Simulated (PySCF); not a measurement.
**AtF: a composite coupled-cluster calculation**

State: ¹Σ⁺, singlet, closed shell. De refers to At + F. RHF-based CCSD(T) in PySCF 2.14 with At cc-pVTZ-PP with ECP60, F cc-pVTZ and At cc-pVQZ-PP with ECP60, F cc-pVQZ (frozen core orbitals: 10; scalar-relativistic core potentials). Correlation energies are extrapolated as n⁻³ (n = 3, 4), Hartree–Fock as (n+1)·exp(−9√n). CV is the change on freezing 4 orbitals instead, in At cc-pwCVTZ-PP with ECP60, F cc-pwCVTZ.

```
         Level  Re (Å)  ωe (cm⁻¹)  ωexe (cm⁻¹)  αe (cm⁻¹)  De (eV)
    CCSD(T)/TZ  2.0295      586.6         3.08    0.00152    2.567
    CCSD(T)/QZ  2.0183      594.5         2.98    0.00151    2.810
        HF/CBS  1.9641      648.7         2.30    0.00130    0.790
       MP2/CBS  2.0135      604.6         2.62    0.00142    3.224
      CCSD/CBS  2.0054      617.8         2.72    0.00143    2.699
   CCSD(T)/CBS  2.0169      598.2         2.92    0.00149    2.913
CCSD(T)/CBS+CV  2.0057      592.9         2.74    0.00146    2.919
```

Question: How much is left between CCSD(T)/QZ and the basis-set limit, and how much do the triples give at the limit?

Answer: CCSD(T)/CBS less CCSD(T)/QZ: -1.4 mÅ in Re, +3.7 cm⁻¹ in ωe and +0.103 eV in De. CCSD(T)/CBS less CCSD/CBS: +11.5 mÅ in Re, -19.6 cm⁻¹ in ωe and +0.214 eV in De.

Question: What do the later terms add?

Answer: CV: -11.2 mÅ in Re, -5.3 cm⁻¹ in ωe and +0.006 eV in De, each against the row above.

The T1 diagnostic is 0.015. The open-shell atoms are computed with UHF. Spin–orbit coupling, excitations beyond (T) and corrections to the Born–Oppenheimer picture are left out, and spin–orbit coupling matters for open p, d or f shells this heavy.

The whole job (state search and all basis sets along the bond) took about 6.8 min on 4 threads of Intel Xeon Platinum 8375C @ 2.90GHz (shared host), peak memory 4.7 GiB.
